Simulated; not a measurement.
Gas-phase electronic energies from the program, PBE0-D4/def2-TZVP geometries. CBS: MP2 limit from def2 TZ/QZ plus the TZ coupled-cluster correction, frozen cores. This one scheme is used for every species. Functionals use def2-TZVPP. Each species was taken in one conformer, which may not be the lowest.

Reaction (substitution at a C–Al bond): `C=C[CH2][Al]([Cl])[Cl]` + `O=CO` → `C=CCOC=O` + `[Cl][AlH][Cl]`

`C=C[CH2][Al]([Cl])[Cl]`:

Z-matrix (Å, degrees):
```
C
C 1 1.486
Al 1 2.302 2 57.1
C 1 1.346 2 125.1 3 67.0
H 1 1.088 2 116.4 3 -101.9
H 2 1.090 1 113.9 3 -109.3
H 2 1.085 1 114.2 3 120.3
Cl 3 2.094 1 122.2 2 100.1
Cl 3 2.092 1 107.2 2 -118.9
H 4 1.082 1 121.0 2 -171.9
H 4 1.086 1 121.8 2 11.3
```

`O=CO`:

Cartesian coordinates in Å:
```
O -0.092 0.209 -1.316
C 0.148 -0.293 -0.259
O -0.132 0.249 0.929
H 0.631 -1.269 -0.117
H -0.555 1.104 0.763
```

`C=CCOC=O`:

Cartesian coordinates in Å:
```
C 1.180 -1.886 0.468
C 0.531 -1.089 -0.366
C -0.409 -0.027 0.076
O -0.002 1.210 -0.534
C -0.804 2.247 -0.307
O -1.805 2.229 0.347
H 1.827 -2.677 0.108
H 1.081 -1.781 1.544
H 0.649 -1.205 -1.441
H -1.435 -0.243 -0.239
H -0.411 0.086 1.162
H -0.402 3.134 -0.818
```

`[Cl][AlH][Cl]`:

Z-matrix (Å, degrees):
```
Al
Cl 1 2.082
Cl 1 2.082 2 118.2
H 1 1.563 2 120.9 3 180.0
```

```csv
species,ωB97X-V energy (Eh)
`C=C[CH2][Al]([Cl])[Cl]`,-1280.15761
`O=CO`,-189.78302
`C=CCOC=O`,-306.48634
`[Cl][AlH][Cl]`,-1163.42498
```

**Question.** Work out ΔE.

**Answer.** ΔE = (-306.48634) + (-1163.42498) − (-1280.15761) − (-189.78302) = 0.02931 Eh = +0.80 eV. CCSD(T)/CBS gives +0.85 eV.

**Question.** What do rigid-rotor, harmonic-oscillator terms from PBE0-D4/def2-TZVP frequencies (298.15 K, 1 bar) make of the CCSD(T)/CBS value? (Estimate.)

**Answer.** Computed: ΔZPE = -0.05 eV, ΔH = +0.78 eV, ΔS = -3 J/(mol·K), ΔG = +0.79 eV. Modes under 50 cm⁻¹ make the entropy rough.

Largest T1 diagnostic among the species: 0.016.

At CCSD(T), def2-SVP lies −0.18 eV from the extrapolated value and def2-TZVPP −0.02 eV. The D4 term adds +0.09 eV with B3LYP and +0.05 eV with PBE0; it sums over pairs of atoms, weighted by their polarisabilities, and B3LYP, whose exchange is more repulsive, gets the larger term.

B3LYP here is the variant with VWN-RPA as its local correlation; programs differ in this.

Wall-clock times of runs on species here (4 to 12 atoms): PBE0-D4/def2-TZVPP single point (4 runs), 0.9 to 8.5 s each; CCSD(T)/def2-SVP single point (4 runs), 0.3 to 11 s each; wB97X-V/def2-TZVPP single point (4 runs), 2.5 to 15 s each; PBE0-D4/def2-TZVP relaxation (4 runs), 3.3 to 80 s each; CCSD(T)/def2-TZVPP single point (4 runs), 2.4 s to 5.8 min each; PBE0-D4/def2-TZVP vibrational analysis (4 runs), 11 s to 5 min each. They ran on 2 to 4 threads of various AMD EPYC and Arm Neoverse processors (where recorded). Some hosts were shared, and the program was a development build.
